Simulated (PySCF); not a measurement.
C7H11O (doublet state).
Atom-mapped SMILES: `[CH2:1][C:2](=[O:3])[CH:4]1[CH2:5][CH2:6][CH2:7][CH2:8]1` (hydrogens: H9, H10 on C1; H11 on C4; H12, H13 on C5; H14, H15 on C6; H16, H17 on C7; H18, H19 on C8)

Cartesian coordinates in Å at the GFN2-xTB level; atoms count from 1:
```
atom  x, y, z in Å
C1     2.7857   -0.1198    0.0379
C2     1.6051    0.5571   -0.3524
O3     1.5608    1.7699   -0.5409
C4     0.3817   -0.3464   -0.5371
C5    -0.1040   -0.7845    0.8615
C6    -1.2918    0.1294    1.1462
C7    -1.9735    0.2309   -0.2142
C8    -0.7994    0.3975   -1.1810
H9     2.8046   -1.1872    0.1629
H10    3.7193    0.4154    0.0603
H11    0.6846   -1.2132   -1.1279
H12   -0.4311   -1.8251    0.8284
H13    0.6789   -0.6987    1.6166
H14   -0.9365    1.1140    1.4531
H15   -1.9426   -0.2672    1.9246
H16   -2.5127   -0.6946   -0.4269
H17   -2.6766    1.0601   -0.2723
H18   -0.5352    1.4529   -1.2696
H19   -1.0270    0.0190   -2.1765
```

The hyperfine couplings belong to this conformer and change with its torsions.

Method: UKS B3LYP, pcH-1 on C H O, non-relativistic, mean-field spin-orbit, GIAO (PySCF 2.14.0). One conformer (not necessarily the lowest) at the GFN2-xTB geometry, without solvent, vibrations or thermal averaging. The geometry wasn't refined by DFT: couplings that depend on bond lengths, twists or pyramidal angles can differ widely from those at the functional's own minimum. Stability of the SCF solution: not tested.

Problem. What is the g tensor, term by term?

Solution. 
| Δg (ppt) | 1 | 2 | 3 |
| --- | --- | --- | --- |
| relativistic mass correction | -0.18 | -0.18 | -0.18 |
| gauge correction | -0.01 | 0.04 | 0.04 |
| orbital Zeeman/spin–orbit | -0.01 | 1.91 | 5.58 |
| total | -0.20 | 1.77 | 5.44 |

So g = 2.00212, 2.00408, 2.00776 and g_iso = 2.00465; the tensor is rhombic: the two nearest values differ by 35 % of g3 − g1. Axes: g3 points within 11° of the C2–O3 bond.

Problem. What are the electron Larmor frequencies g μB B/h along the three axes at 330 mT?

Solution. 9.2473, 9.2564, 9.2733 GHz for g1, g2 and g3, a range of 26.0 MHz.

Problem. At 9.746 GHz, how far is the centre of the isotropic spectrum from where a free electron (g = 2.002319) resonates?

Solution. B = hν/(g μB) with μB/h = 13.99624 MHz/mT gives 347.76 mT for the free electron and 347.36 mT at g_iso, 0.41 mT lower.

Problem. How much does each term add to the isotropic shift?

Solution. The orbital-Zeeman/spin–orbit term 2.50, the mass correction -0.18 and the gauge correction 0.02 ppt, for a total of 2.33 ppt. The orbital-Zeeman/spin–orbit term is the largest in size. The mass correction is the same along every axis, so the anisotropy comes from the other two: their spans along these axes are 0.05 (gauge) and 5.59 ppt (orbital Zeeman/spin–orbit).

Problem. In a frozen sample, at which fields do the three g values resonate at 9.5, 34, 94 and 263 GHz (hyperfine left aside), and which band first spreads them over more than twice a line width of 0.5 mT?

Solution. 
```csv
band,GHz,B(g3) mT,B(g2) mT,B(g1) mT,spread mT
X,9.5,338.07,338.69,339.02,0.95
Q,34.0,1209.92,1212.14,1213.32,3.40
W,94.0,3345.07,3351.20,3354.48,9.41
J,263.0,9359.09,9376.23,9385.42,26.33
```

The spread grows in proportion to the frequency. Q band is the first where it exceeds 1.0 mT.

Largest spin populations (Mulliken): C1 (+0.90), O3 (+0.29) and C2 (-0.13). The positive populations add up to 1.21 and the negative ones to -0.21, together 2S = 1. The angles at C1 add up to 359.3°, so it is planar; its axial dipolar tensor and the negative couplings of its protons fit spin in a p orbital normal to that plane.

The HOMO–LUMO gaps are 7.21 eV among the α and 3.31 eV among the β orbitals.

Hardware: one thread of an Arm Neoverse N1, on a shared host. Cost: 2.6 min (with the writing of density and orbital grids), 1.2 GiB resident at most.
